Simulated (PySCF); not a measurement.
**Dipole moment and polarisability of SiHMe2(N(SiMe3)2)**

SiHMe2(N(SiMe3)2), C₈H₂₅NSi₃.
Structure used (PBE0-D3(BJ)/def2-SVP), in Å, numbered top down from 1:
```
atom  x, y, z in Å
Si1    0.508    1.702    0.744
H2     0.181    1.710    2.207
C3     2.358    1.991    0.587
H4     2.645    2.943    1.060
H5     2.686    2.023   -0.463
H6     2.909    1.180    1.089
C7    -0.460    3.128   -0.006
H8    -0.118    3.401   -1.014
H9    -0.346    4.015    0.638
H10   -1.533    2.885   -0.057
N11    0.034    0.114    0.150
Si12  -0.467   -1.034    1.404
C13   -0.672   -2.789    0.750
C14    0.835   -1.145    2.759
C15   -2.118   -0.486    2.121
Si16  -0.011   -0.283   -1.568
C17    0.534    1.177   -2.629
C18   -1.768   -0.698   -2.103
C19    1.157   -1.700   -1.981
H20    0.297   -3.248    0.503
H21   -1.330   -2.876   -0.126
H22   -1.122   -3.387    1.559
H23    1.814   -1.412    2.330
H24    0.558   -1.932    3.479
H25    0.951   -0.204    3.317
H26   -2.885   -0.468    1.330
H27   -2.460   -1.172    2.913
H28   -2.053    0.525    2.552
H29   -0.208    1.988   -2.641
H30    0.641    0.814   -3.664
H31    1.506    1.598   -2.330
H32   -2.429    0.160   -1.900
H33   -1.807   -0.906   -3.184
H34   -2.186   -1.571   -1.579
H35    1.206   -1.837   -3.074
H36    0.843   -2.656   -1.539
H37    2.174   -1.476   -1.622
```

Level: B3LYP/def2-SVPD (PySCF), static field, nuclei fixed, core orbitals frozen in the response. The polarisability tensor in these axes (au):

```
x   171.63   4.35  -0.39
y     4.35 183.95  -2.62
z    -0.39  -2.62 181.69
```

Q: Diagonalise the tensor; give its mean and Δα, where Δα² is half the sum of the squared differences of the eigenvalues.

A: Principal values 170.24, 180.34 and 186.70 au; mean 179.09 au = 26.54 Å³ = 29.53 × 10⁻⁴⁰ C²·m²/J; Δα = 14.38 au (8 % of the mean).

Q: What is the dipole moment, and where does it point?

A: (0.09, -0.01, -0.46) D, 0.47 D in size, pointing from the negative to the positive side. Measured along this direction, the outermost atoms are H27 and H24 at the negative end and H30 at the positive end.

Q: Along which axes do the principal values lie, and how far do the nuclei extend along each?

A: Largest value along (0.26, 0.85, -0.46), where the nuclei span 7.21 Å; middle along (0.18, 0.43, 0.89), 6.54 Å; least along (0.95, -0.31, -0.04), 5.23 Å. The response follows the extents in order.

Q: What molar refraction does this α imply?

A: Lorentz–Lorenz: R = (4π/3)N_A α = 2.5225 cm³/(mol·Å³) × 26.54 Å³ = 66.9 cm³/mol, in the limit of long wavelengths.

Q: Refractivity n − 1 of an ideal gas of it at 298.15 K and 1 atm, from the electronic α?

A: N = p/kT = 2.4615 × 10¹⁹ cm⁻³, so n − 1 = 2π × N × 26.54 × 10⁻²⁴ cm³ = 4105 × 10⁻⁶ at long wavelengths, for an ideal gas.

Q: Rayleigh depolarisation ratio (linearly polarised light, static tensor)?

A: ρ = 3Δα²/(45ᾱ² + 4Δα²) = 619.9/(1443344 + 826.6) = 0.000429.

Q: Orientational against electronic polarisability at 350 K (dilute gas, rigid molecules)?

A: In Gaussian units μ²/3kT = 1.54 Å³ against 26.54 Å³, a ratio of 0.06; the Debye molar polarisation (4π/3)N_A(α + μ²/3kT) is 70.8 cm³/mol, leaving out the vibrational part.

The structure is a single PBE0-D3(BJ)/def2-SVP conformer in the gas phase; no vibrational or solvent corrections.

The TDDFT B3LYP/def2-SVPD run behind this (37 atoms in its input) took 2.5 min of wall time on 2 threads of Intel Xeon 6975P-C, with a peak memory of 3 GiB. The host was shared, so the time is rough.
